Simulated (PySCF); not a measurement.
Constitutional and geometric isomers with formula C5H8. Isolated molecules, 0 K electronic values unless said otherwise. One relaxed conformer stands for each flexible species; it need not be the lowest. Strings in code marks are SMILES.

The numbers are results of B3LYP-D3(BJ)/def2-TZVP (PySCF), not measurements. All candidates: neutral, multiplicity 1. B3LYP has the VWN-RPA correlation part, as in Gaussian. Delta-SCF ions had no search for a lower state. Excitations are Tamm–Dancoff values on a coarser integration grid. The basis has no diffuse functions, so Rydberg states are missing or too high.

```json
{
  "vertical ionisation energy (Delta-SCF)": "9.54 eV",
  "T1 excitation (TDA)": "4.42 eV",
  "dipole_moment": "0.53 D"
}
```

Question: Say which member has these values.
(A) `C=C1C[C@@H]1C`
(B) `C[C@@H]1C=CC1`
(C) `CC1(C)C=C1`
(D) `CC1=CCC1`

Answer: A, `C=C1C[C@@H]1C`. The others give `CC1(C)C=C1`: 9.32 eV, 4.23 eV, 0.32 D; `CC1=CCC1`: 8.89 eV, 4.37 eV, 0.40 D; `C[C@@H]1C=CC1`: 9.33 eV, 4.36 eV, 0.19 D
